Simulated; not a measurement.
Computed with an electronic-structure code on PBE0-D4/def2-TZVP structures; ΔE is electronic, products minus reactants. CCSD(T)/CBS is the MP2 limit (def2-TZVPP, def2-QZVPP) plus CCSD(T) − MP2 in def2-TZVPP, frozen cores. Functionals use def2-TZVPP. def2 core potentials past Kr. For In outer-core shells are correlated without core-valence functions, which leaves a few kJ/mol of doubt a bond. One conformer a species, not always the lowest.

`C[CH](O)[InH][SH]` + CH₃NH₂ → `CNC(C)O` + `[SH][InH2]`  (substitution at a C–In bond)

```
          level  ΔE (kJ/mol)
         r2SCAN        -11.0
CCSD/def2-TZVPP        -16.1
```

(1) What does CCSD(T)/CBS give? (Best estimate.)

Largest T1 diagnostic among the species: 0.014.

Answers

(1) The calculation gave: -6.3 kJ/mol. The listed levels differ from it by -4.7, -9.8 kJ/mol.

In def2-TZVPP, CCSD(T) changes the Hartree–Fock value by +21.5 kJ/mol (the triples alone add +3.2 kJ/mol) and MP2 changes it by +27.5 kJ/mol. From PBE to PBE0 (25 % exact exchange), in def2-TZVPP and without D4, ΔE moves by −9.5 kJ/mol.

CCSD(T)/CBS has its own doubt, a few kJ/mol and more with outer-core shells, so smaller differences from it don't rank the levels.

Wall times of runs on species here (5 to 14 atoms): PBE0-D4/def2-TZVPP single point (4 runs), 1.1 to 2.6 s each on 2 to 4 threads, plus one NVIDIA H100 GPU for one of the runs; PBE0-D4/def2-TZVP vibrational analysis (2 runs), 25 to 27 s each on 2 threads. They ran on AMD EPYC 7R13 or Arm Neoverse V2 (where recorded). Some hosts and some GPUs were shared, and the program was a development build.
